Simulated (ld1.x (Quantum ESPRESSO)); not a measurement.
Logarithmic derivatives: polonium, RRKJ

```
Element                 : Po
Generator               : ld1.x (Quantum ESPRESSO) 7.5
Type                    : norm-conserving RRKJ (Kleinman–Bylander form)
Functional              : PBEsol
Relativity              : scalar-relativistic
Frozen core             : [Kr] 4d10 4f14
Valence charge          : 24
Reference configuration : 5s2 5p6 5d10 6s2 6p2 (charge +2)
Partial waves           : 5p (bound): rc 1.55 bohr; 5d (bound): rc 1.05 bohr; 5s (bound): rc 0.80 bohr
Local potential         : the s channel
Core correction         : a·sin(br)/r model core inside 0.55 bohr
rho0                    : 0.001
```

Occupied shells without a wave of their own: 6p, 6s. They enter only through the test configuration that unscreens the potential, and ld1.x also counts them in the model core charge.

The phase is arctan(r·u′/u) with u = r·R(r), unwrapped; energies in Ry, scanned from -16 to 5 Ry. A pole is an energy at which the radial function vanishes at the test radius. The pseudo phase is shifted by a multiple of π to meet the all-electron one at the reference energy, and phase errors are pseudo minus all-electron; the curves can meet again beyond the range given. Levels narrower than the energy grid can be missing from the lists of poles.

```tsv
channel	radius (bohr)	reference energy (Ry)	poles, all-electron	poles, pseudo	unbroken range about the reference energy with phases within 0.05 rad	phase error 1 Ry above the reference energy (rad)
s	1.69	-13.99	-13.82	-13.82, 4.94	below -3.1	-0.000
p	1.69	-9.15	-8.70	-8.70	below -1.5	-0.001
d	1.69	-3.78	-2.38	-2.38	below 4.9	-0.000
```

The potential misses its own reference levels by up to 0.5 eV. ld1.x takes every shell without a wave as core, so the model core holds the 6p, 6s electrons as well and exchange and correlation see them twice. This cancels in the reference configuration, but the file is broken for other ones, and its errors say nothing about a proper core correction.

Phases in the d channel:

```csv
E (Ry),all-electron,pseudo
-16.00,1.406,1.406
-15.52,1.402,1.402
-15.04,1.399,1.399
-14.56,1.395,1.395
-14.08,1.391,1.391
-13.60,1.387,1.387
-13.12,1.382,1.382
-12.64,1.377,1.377
-12.16,1.371,1.371
-11.68,1.365,1.365
-11.20,1.358,1.358
-10.72,1.350,1.350
-10.24,1.341,1.341
-9.76,1.331,1.331
-9.28,1.320,1.320
-8.80,1.306,1.306
-8.32,1.290,1.290
-7.84,1.270,1.269
-7.36,1.244,1.244
-6.88,1.209,1.209
-6.40,1.160,1.160
-5.92,1.084,1.083
-5.44,0.949,0.948
-4.96,0.653,0.652
-4.48,-0.088,-0.089
-4.00,-0.938,-0.938
-3.52,-1.299,-1.299
-3.04,-1.458,-1.458
-2.56,-1.546,-1.546
-2.08,-1.605,-1.605
-1.60,-1.648,-1.648
-1.12,-1.683,-1.684
-0.64,-1.714,-1.715
-0.16,-1.744,-1.745
0.32,-1.773,-1.774
0.80,-1.803,-1.805
1.28,-1.836,-1.839
1.76,-1.874,-1.877
2.24,-1.919,-1.923
2.72,-1.975,-1.981
3.20,-2.047,-2.056
3.68,-2.145,-2.158
4.16,-2.285,-2.307
4.64,-2.494,-2.531
```

The run behind this took 1.5 s (wall time) on one thread (processor not recorded).
